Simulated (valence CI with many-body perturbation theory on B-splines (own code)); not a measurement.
**Og113+: electric-dipole lines**

Level of theory: relativistic CI+MBPT: three valence electrons over a frozen Dirac-Fock core [He], a basis of 11 s, 11 p, 9 d, 7 f, 5 g, 2 h, 1 i functions for each j, with the one-electron correlation potential Σ1, the two-electron term Σ2, the three-electron term Σ3, Breit, model QED; selected CI, second order for the rest (own B-spline code, finite nucleus).

No measured spectrum was set against this ion. As an estimate, large intervals hold to a few tenths of a per cent, small ones and those within an open d or f shell to about a per cent. The start configuration was taken from a lighter ion of the sequence.

Lines 51 to 100 of 292 in falling wavelength, among levels below 3884.6 Ry, chosen from the strongest by gf and those to the six lowest levels. Wavelengths and rates use the calculated energies. Electric multipoles are in the length gauge, E1 and E2 with the static RPA response of the core. Weak lines are less certain than strong ones. Lines between different terms over intervals too small for the method are left out, as are lines whose strength nearly cancels.

Levels are named by their leading jj configuration (3d3/2^4 stands for four electrons in 3d with j = 3/2), which in mixed levels can hold well under half, so a name can repeat and another be missing. Letters in brackets count levels of one name in rising energy.

| λ vac (nm) | Upper | Lower | A (s⁻¹) | log gf | Branch % |
| --- | --- | --- | --- | --- | --- |
| 0.2658 | (2p1/2^2 3p3/2) J=3/2 | (2p1/2^2 3s) J=1/2 | 2.87e+14 | 0.08 | 25.6 |
| 0.2647 | (2p1/2^2 3d3/2) J=3/2 | (2p1/2^2 3p1/2) J=1/2 | 2.24e+14 | -0.03 | 7.8 |
| 0.2642 | (2s^2 3d3/2) J=3/2 | (2s^2 3p1/2) J=1/2 | 1.58e+14 | -0.18 | 1.1 |
| 0.2640 | (2s 2p1/2 3p3/2) J=3/2 [a] | (2s 2p1/2 3s) J=1/2 [a] | 2.35e+14 | -0.01 | 52.6 |
| 0.2638 | (2s 2p1/2 3p3/2) J=5/2 | (2s 2p1/2 3s) J=3/2 | 3.02e+14 | 0.28 | 84.1 |
| 0.2636 | (2s^2 3p3/2) J=3/2 | (2s^2 3s) J=1/2 | 2.98e+14 | 0.09 | 60.8 |
| 0.2634 | (2s 2p1/2 3d3/2) J=3/2 [a] | (2s 2p1/2 3p1/2) J=1/2 [a] | 2.12e+14 | -0.05 | 4.6 |
| 0.2630 | (2s 2p1/2 3d3/2) J=5/2 | (2s 2p1/2 3p1/2) J=3/2 | 2.27e+14 | 0.15 | 9.8 |
| 0.2626 | (2s 2p1/2 3p3/2) J=3/2 [b] | (2s 2p1/2 3s) J=3/2 | 1.28e+14 | -0.27 | 18.7 |
| 0.2620 | (2s 2p1/2 3d3/2) J=3/2 [b] | (2s 2p1/2 3p1/2) J=3/2 | 9.78e+13 | -0.40 | 0.6 |
| 0.2607 | (2s 2p1/2 3p3/2) J=3/2 [a] | (2s^2 3p1/2) J=1/2 | 4.64e+13 | -0.72 | 10.4 |
| 0.1702 | (2p1/2^2 4p1/2) J=1/2 | (2p1/2^2 3d3/2) J=3/2 | 3.17e+14 | -0.56 | 7.6 |
| 0.1702 | (2s 2p1/2 4p1/2) J=1/2 [a] | (2s 2p1/2 3d3/2) J=3/2 [a] | 3.04e+14 | -0.58 | 14.0 |
| 0.1701 | (2s 2p1/2 4p1/2) J=3/2 | (2s 2p1/2 3d3/2) J=5/2 | 2.38e+14 | -0.38 | 7.2 |
| 0.1700 | (2s^2 4p1/2) J=1/2 | (2s^2 3d3/2) J=3/2 | 2.84e+14 | -0.61 | 20.1 |
| 0.1697 | (2s 2p1/2 4p1/2) J=1/2 [b] | (2s 2p1/2 3d3/2) J=3/2 [b] | 1.79e+14 | -0.81 | 7.3 |
| 0.1693 | (2s 2p1/2 4s) J=3/2 | (2s 2p1/2 3p3/2) J=3/2 [b] | 1.65e+14 | -0.55 | 7.6 |
| 0.1690 | (2p1/2^2 4s) J=1/2 | (2p1/2^2 3p3/2) J=3/2 | 7.91e+14 | -0.17 | 40.3 |
| 0.1689 | (2s 2p1/2 4s) J=1/2 [a] | (2s 2p1/2 3p3/2) J=3/2 [a] | 7.53e+14 | -0.19 | 36.1 |
| 0.1688 | (2s 2p1/2 4s) J=1/2 [b] | (2s 2p1/2 3p3/2) J=1/2 | 3.24e+14 | -0.56 | 16.1 |
| 0.1688 | (2s 2p1/2 4s) J=3/2 | (2s 2p1/2 3p3/2) J=5/2 | 6.00e+14 | 0.01 | 27.7 |
| 0.1687 | (2s^2 4s) J=1/2 | (2s^2 3p3/2) J=3/2 | 7.96e+14 | -0.17 | 36.5 |
| 0.1687 | (2s 2p1/2 4s) J=1/2 [b] | (2s 2p1/2 3p3/2) J=3/2 [b] | 4.28e+14 | -0.44 | 21.3 |
| 0.1492 | (2s 2p1/2 4p3/2) J=5/2 | (2s 2p1/2 3d5/2) J=7/2 | 9.21e+13 | -0.73 | 32.1 |
| 0.1424 | (2s 2p1/2 4f5/2) J=3/2 | (2s 2p1/2 3d5/2) J=3/2 | 1.17e+14 | -0.85 | 4.4 |
| 0.1423 | (2p1/2^2 4f5/2) J=5/2 | (2p1/2^2 3d5/2) J=5/2 | 1.49e+14 | -0.57 | 5.8 |
| 0.1423 | (2s 2p1/2 4f5/2) J=5/2 [b] | (2s 2p1/2 3d5/2) J=5/2 [b] | 1.04e+14 | -0.72 | 3.9 |
| 0.1422 | (2s 2p1/2 4f5/2) J=5/2 [a] | (2s 2p1/2 3d5/2) J=5/2 [a] | 1.38e+14 | -0.60 | 5.3 |
| 0.1421 | (2s^2 4f5/2) J=5/2 | (2s^2 3d5/2) J=5/2 | 1.49e+14 | -0.57 | 5.6 |
| 0.1421 | (2s 2p1/2 4f5/2) J=7/2 | (2s 2p1/2 3d5/2) J=7/2 | 1.38e+14 | -0.48 | 5.3 |
| 0.1402 | (2s 2p1/2 4f7/2) J=7/2 [a] | (2s 2p1/2 3d5/2) J=5/2 [b] | 1.56e+14 | -0.44 | 6.4 |
| 0.1397 | (2s 2p1/2 4f7/2) J=5/2 | (2s 2p1/2 3d5/2) J=3/2 | 2.05e+15 | 0.56 | 83.6 |
| 0.1396 | (2s 2p1/2 4f7/2) J=7/2 [b] | (2s 2p1/2 3d5/2) J=5/2 [b] | 1.98e+15 | 0.66 | 80.9 |
| 0.1396 | (2p1/2^2 4f7/2) J=7/2 | (2p1/2^2 3d5/2) J=5/2 | 2.31e+15 | 0.73 | 94.3 |
| 0.1396 | (2s 2p1/2 4f7/2) J=5/2 | (2s 2p1/2 3d5/2) J=5/2 [b] | 2.31e+14 | -0.39 | 9.4 |
| 0.1394 | (2s 2p1/2 4f7/2) J=7/2 [a] | (2s 2p1/2 3d5/2) J=5/2 [a] | 2.15e+15 | 0.70 | 88.0 |
| 0.1394 | (2s^2 4f7/2) J=7/2 | (2s^2 3d5/2) J=5/2 | 2.30e+15 | 0.73 | 94.4 |
| 0.1394 | (2s 2p1/2 4f7/2) J=9/2 | (2s 2p1/2 3d5/2) J=7/2 | 2.30e+15 | 0.83 | 94.5 |
| 0.1393 | (2s 2p1/2 4f7/2) J=7/2 [b] | (2s 2p1/2 3d5/2) J=7/2 | 1.90e+14 | -0.35 | 7.8 |
| 0.1389 | (2s 2p1/2 4f7/2) J=7/2 [b] | (2s 2p1/2 3d5/2) J=5/2 [a] | 1.41e+14 | -0.49 | 5.8 |
| 0.1337 | (2p1/2^2 4d3/2) J=3/2 | (2p1/2^2 3p3/2) J=3/2 | 2.20e+14 | -0.63 | 12.8 |
| 0.1335 | (2s 2p1/2 4d3/2) J=3/2 [a] | (2s 2p1/2 3p3/2) J=3/2 [a] | 1.98e+14 | -0.67 | 6.6 |
| 0.1334 | (2s 2p1/2 4d3/2) J=5/2 | (2s 2p1/2 3p3/2) J=5/2 | 1.90e+14 | -0.52 | 13.0 |
| 0.1332 | (2s^2 4d3/2) J=3/2 | (2s^2 3p3/2) J=3/2 | 2.20e+14 | -0.63 | 3.6 |
| 0.1298 | (2s 2p1/2 4f5/2) J=5/2 [a] | (2s 2p1/2 3d3/2) J=3/2 [b] | 1.72e+14 | -0.58 | 6.5 |
| 0.1295 | (2s 2p1/2 4f5/2) J=3/2 | (2s 2p1/2 3d3/2) J=1/2 | 1.74e+15 | 0.24 | 65.6 |
| 0.1294 | (2s 2p1/2 4f5/2) J=5/2 [b] | (2s 2p1/2 3d3/2) J=3/2 [b] | 1.82e+15 | 0.44 | 68.9 |
| 0.1293 | (2s 2p1/2 4f5/2) J=3/2 | (2s 2p1/2 3d3/2) J=3/2 [b] | 5.37e+14 | -0.27 | 20.2 |
| 0.1293 | (2p1/2^2 4f5/2) J=5/2 | (2p1/2^2 3d3/2) J=3/2 | 2.37e+15 | 0.55 | 91.2 |
| 0.1292 | (2s 2p1/2 4f5/2) J=5/2 [a] | (2s 2p1/2 3d3/2) J=3/2 [a] | 2.19e+15 | 0.52 | 83.2 |

The calculation behind this took 1.8 min on one thread of Arm Neoverse V1. The host was shared with other jobs.
